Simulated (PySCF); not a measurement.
Dipole moment and polarisability of DMI[e]

DMI[e], C5H10N2O.
Atom-mapped SMILES: `[CH3:1][N:2]1[CH2:3][CH2:4][N:5]([CH3:6])[C:7]1=[O:8]` (hydrogens: H9, H10, H11 on C1; H12, H13 on C3; H14, H15 on C4; H16, H17, H18 on C6)

Cartesian coordinates in Å at the GFN2-xTB level; atoms count from 1:
```xyz
18
C5H10N2O angstrom
C     -2.401   -0.630    0.428
N     -1.093   -0.235   -0.009
C     -0.822    1.110   -0.455
C      0.701    1.104   -0.635
N      1.107   -0.041    0.146
C      2.462   -0.511    0.132
C      0.046   -0.864    0.425
O      0.104   -1.949    0.958
H     -3.094   -0.639   -0.416
H     -2.787    0.047    1.199
H     -2.316   -1.633    0.842
H     -1.355    1.325   -1.386
H     -1.137    1.844    0.301
H      1.175    2.016   -0.260
H      0.981    0.976   -1.691
H      2.820   -0.675   -0.890
H      3.116    0.212    0.625
H      2.485   -1.453    0.676
```

Level: CAM-B3LYP/def2-SVPD (PySCF), static field, nuclei fixed, core orbitals frozen in the response. The polarisability tensor in these axes (au):

```
x   91.09 -0.42 -1.92
y   -0.42 77.13 -8.55
z   -1.92 -8.55 64.19
```

Question: What are the eigenvalues, a third of the trace, and Δα (Δα² = ½Σ(αi − αj)² over the three pairs)?

Answer: Principal values 59.82, 81.36 and 91.22 au; mean 77.47 au = 11.48 Å³ = 12.77 × 10⁻⁴⁰ C²·m²/J; Δα = 27.82 au (36 % of the mean).

Question: What is the dipole moment, and where does it point?

Answer: (-0.20, 3.77, -1.85) D, 4.21 D in size, pointing from the negative to the positive side. Measured along this direction, the outermost atoms are O8 at the negative end and H14 and H12 at the positive end.

Question: Molar refractivity from α?

Answer: Lorentz–Lorenz: R = (4π/3)N_A α = 2.5225 cm³/(mol·Å³) × 11.48 Å³ = 29.0 cm³/mol, in the limit of long wavelengths.

Question: Find the Langevin capture rate constant for H3+ (3.023 u) meeting this molecule (114.079 u), k = 2.342 × 10⁻⁹ cm³/s × √(α in Å³ / reduced mass in u).

Answer: The reduced mass is 2.95 u, so k = 4.62 × 10⁻⁹ cm³/s. The formula leaves out the permanent dipole, which adds to the capture rate.

Question: Refractivity n − 1 of an ideal gas of it at 350 K and 1 atm, from the electronic α?

Answer: N = p/kT = 2.0968 × 10¹⁹ cm⁻³, so n − 1 = 2π × N × 11.48 × 10⁻²⁴ cm³ = 1512 × 10⁻⁶ at long wavelengths.

Isolated species at its GFN2-xTB geometry (one conformer only).

The run behind these numbers computed excited states as well. The run took 56 s on an Arm Neoverse V2 with one thread (shared host).
